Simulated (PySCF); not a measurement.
Two-dimensional NMR puzzle

Compound of formula C$_{4}$HF$_{5}$. Correlations simulated from computed shifts and the bond graph:

HSQC (one-bond C–H):
```tsv
δH	δC
7.04	145.0
```

HMBC (two and three bonds, from the bond graph):
```tsv
δH	δC
7.04	148.3, 131.9
```

Carbons without hydrogens: δ 166.1, 148.3, 131.9.

All values are calculated (PySCF 2.14.0 with density-fitted response routines): GFN2-xTB geometry, σ from GIAO-PBE0/pcSseg-1. Non-relativistic Hamiltonian, single conformer, no solvent model.

δ = σ(ref) − σ, references computed at the same level: 1H and 13C against TMS.

Exchangeable hydrogens are left out of these lists.

Q: Assemble the structure.

A: `F/C=C(\F)C(F)=C(F)F`.

Structure with atom numbers: `[F:1]/[CH:2]=[C:3](\[F:4])[C:5]([F:6])=[C:7]([F:8])[F:9]` (H(Xn): hydrogen on atom n).

- δC 166.1 is C7, a fully substituted alkene carbon.
- δC 148.3 is C3, a fully substituted alkene carbon.
- δC 145.0 is C2, an alkene CH (δH 7.04).
- δC 131.9 is C5, a fully substituted alkene carbon.
- HMBC from δH 7.04 reaches the proton-free carbons C3, C5.

The shifts were computed for this structure.

Shifts are as computed. Against solution values, carbons near 30 ppm lie about +3 ppm off and those near 130 ppm about +5 ppm. Of 1211 compounds with measured shifts, 218 miss one by over three times the rms of a fit or turn the order of signals round; such compounds aren't used in these exercises.

The PBE0/pcSseg-1 NMR shielding run behind this (10 atoms in its input) took 39 s of wall time on one thread of Intel Xeon at 2.7 GHz, with a peak memory of 0.74 GiB. The host was shared, so the time is rough.
